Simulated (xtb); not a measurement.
xtb input (GFN2-xTB):

```bash
xtb mol.xyz --gfn 2 --sp --chrg -1 --uhf 1
```
mol.xyz:
```
3

Si     0.00107769    -0.00268426     0.49256016
F      1.11248875    -0.75428203    -0.38966015
F     -1.11416515     0.75845754    -0.37654454
```

Output:

```
-----------------------------------------------------------
     |                   =====================                   |
     |                           x T B                           |
     |                   =====================                   |
     |                         S. Grimme                         |
     |          Mulliken Center for Theoretical Chemistry        |
     |                    University of Bonn                     |
      -----------------------------------------------------------

   xtb is free software: you can redistribute it and/or modify it under
   the terms of the GNU Lesser General Public License as published by
   the Free Software Foundation, either version 3 of the License, or
   (at your option) any later version.

   xtb is distributed in the hope that it will be useful,
   but WITHOUT ANY WARRANTY; without even the implied warranty of
   MERCHANTABILITY or FITNESS FOR A PARTICULAR PURPOSE.  See the
   GNU Lesser General Public License for more details.

   Cite this work as:
   * C. Bannwarth, E. Caldeweyher, S. Ehlert, A. Hansen, P. Pracht,
     J. Seibert, S. Spicher, S. Grimme, WIREs Comput. Mol. Sci., 2020, 11,
     e01493. DOI: 10.1002/wcms.1493

   for GFN2-xTB:
   * C. Bannwarth, S. Ehlert and S. Grimme., J. Chem. Theory Comput., 2019,
     15, 1652-1671. DOI: 10.1021/acs.jctc.8b01176
   for GFN1-xTB:
   * S. Grimme, C. Bannwarth, P. Shushkov, J. Chem. Theory Comput., 2017,
     13, 1989-2009. DOI: 10.1021/acs.jctc.7b00118
   for GFN0-xTB:
   * P. Pracht, E. Caldeweyher, S. Ehlert, S. Grimme, ChemRxiv, 2019, preprint.
     DOI: 10.26434/chemrxiv.8326202.v1
   for GFN-FF:
   * S. Spicher and S. Grimme, Angew. Chem. Int. Ed., 2020, 59, 15665-15673.
     DOI: 10.1002/anie.202004239

   for ALPB and GBSA implicit solvation:
   * S. Ehlert, M. Stahn, S. Spicher, S. Grimme, J. Chem. Theory Comput.,
     2021, 17, 4250-4261. DOI: 10.1021/acs.jctc.1c00471

   for ddCOSMO and CPCM-X implicit solvation:
   * M. Stahn, S. Ehlert, S. Grimme, J. Phys. Chem. A,
     2023, XX, XXXX-XXXX. DOI: 10.1021/acs.jpca.3c04382

   for DFT-D4:
   * E. Caldeweyher, C. Bannwarth and S. Grimme, J. Chem. Phys., 2017,
     147, 034112. DOI: 10.1063/1.4993215
   * E. Caldeweyher, S. Ehlert, A. Hansen, H. Neugebauer, S. Spicher,
     C. Bannwarth and S. Grimme, J. Chem. Phys., 2019, 150, 154122.
     DOI: 10.1063/1.5090222
   * E. Caldeweyher, J.-M. Mewes, S. Ehlert and S. Grimme, Phys. Chem. Chem. Phys.
     2020, 22, 8499-8512. DOI: 10.1039/D0CP00502A

   for sTDA-xTB:
   * S. Grimme and C. Bannwarth, J. Chem. Phys., 2016, 145, 054103.
     DOI: 10.1063/1.4959605

   in the mass-spec context:
   * V. Asgeirsson, C. Bauer and S. Grimme, Chem. Sci., 2017, 8, 4879.
[...]
         9        2.0000           -0.0357706              -0.9734
        10        1.0000            0.0722010               1.9647 (HOMO)
        11                          0.1902913               5.1781 (LUMO)
        12                          0.1983891               5.3984
        13                          0.2896274               7.8812
        14                          0.3517603               9.5719
        15                          0.3586908               9.7605
       ...                                ...                  ...
        17                          1.2644644              34.4078
      -------------------------------------------------------------
                  HL-Gap            0.1180903 Eh            3.2134 eV
             Fermi-level            0.0747307 Eh            2.0335 eV

 SCC (total)                   0 d,  0 h,  0 min,  0.003 sec
 SCC setup                      ...        0 min,  0.000 sec (  2.850%)
 Dispersion                     ...        0 min,  0.000 sec (  1.090%)
 classical contributions        ...        0 min,  0.000 sec (  0.398%)
 integral evaluation            ...        0 min,  0.000 sec ( 15.721%)
 iterations                     ...        0 min,  0.002 sec ( 55.169%)
 molecular gradient             ...        0 min,  0.001 sec ( 19.955%)
 printout                       ...        0 min,  0.000 sec (  4.438%)

         :::::::::::::::::::::::::::::::::::::::::::::::::::::
         ::                     SUMMARY                     ::
         :::::::::::::::::::::::::::::::::::::::::::::::::::::
         :: total energy             -11.347445648416 Eh    ::
         :: gradient norm              0.143482620899 Eh/a0 ::
         :: HOMO-LUMO gap              3.213399327503 eV    ::
         ::.................................................::
         :: SCC energy               -11.371161846609 Eh    ::
         :: -> isotropic ES            0.197539473190 Eh    ::
         :: -> anisotropic ES         -0.015335891078 Eh    ::
         :: -> anisotropic XC         -0.004555099467 Eh    ::
         :: -> dispersion             -0.001042615627 Eh    ::
         :: repulsion energy           0.023716198192 Eh    ::
         :: add. restraining           0.000000000000 Eh    ::
         :: total charge              -1.000000000000 e     ::
         :::::::::::::::::::::::::::::::::::::::::::::::::::::

           -------------------------------------------------
          |                Property Printout                |
           -------------------------------------------------

    * Orbital Energies and Occupations

         #    Occupation            Energy/Eh            Energy/eV
      -------------------------------------------------------------
         1        2.0000           -0.5384140             -14.6510
         2        2.0000           -0.5024228             -13.6716
         3        2.0000           -0.2892466              -7.8708
         4        2.0000           -0.2283115              -6.2127
         5        2.0000           -0.2214688              -6.0265
         6        2.0000           -0.2201242              -5.9899
         7        2.0000           -0.2149865              -5.8501
         8        2.0000           -0.2114074              -5.7527
         9        2.0000           -0.0357706              -0.9734
        10        1.0000            0.0722010               1.9647 (HOMO)
        11                          0.1902913               5.1781 (LUMO)
        12                          0.1983891               5.3984
        13                          0.2896274               7.8812
        14                          0.3517603               9.5719
Note: The following floating-point exceptions are signalling: IEEE_UNDERFLOW_FLAG IEEE_DENORMAL
normal termination of xtb
        15                          0.3586908               9.7605
        16                          0.9521575              25.9095
        17                          1.2644644              34.4078
      -------------------------------------------------------------
                  HL-Gap            0.1180903 Eh            3.2134 eV
             Fermi-level            0.0747307 Eh            2.0335 eV

     #   Z          covCN         q      C6AA      α(0)
     1  14 Si       1.410    -0.036   220.915    31.854
     2   9 F        0.705    -0.482    14.616     4.514
     3   9 F        0.705    -0.482    14.616     4.514

 Mol. C6AA /au·bohr⁶  :        472.963041
 Mol. C8AA /au·bohr⁸  :      23574.128832
 Mol. α(0) /au        :         40.882827

Wiberg/Mayer (AO) data.
largest (>0.10) Wiberg bond orders for each atom

 ---------------------------------------------------------------------------
     #   Z sym  total        # sym  WBO       # sym  WBO       # sym  WBO
 ---------------------------------------------------------------------------
     1  14 Si   1.720 --     3 F    0.860     2 F    0.860
     2   9 F    0.881 --     1 Si   0.860
     3   9 F    0.881 --     1 Si   0.860
 ---------------------------------------------------------------------------

Topologies differ in total number of bonds
Writing topology from bond orders to xtbtopo.mol

molecular dipole:
                 x           y           z       tot (Debye)
 q only:        0.001      -0.004       0.665
   full:       -0.002       0.005      -0.843       2.142
molecular quadrupole (traceless):
                xx          xy          yy          xz          yz          zz
 q only:       -3.016       4.350       0.432       0.036      -0.021       2.583
  q+dip:       -1.841       4.867       2.016       0.030       0.001      -0.174
   full:       -1.087       3.903       2.006       0.022       0.007      -0.919

           -------------------------------------------------
          | TOTAL ENERGY              -11.347445648416 Eh   |
          | GRADIENT NORM               0.143482620899 Eh/α |
          | HOMO-LUMO GAP               3.213399327503 eV   |
           -------------------------------------------------

------------------------------------------------------------------------
------------------------------------------------------------------------
 total:
 SCF:
```
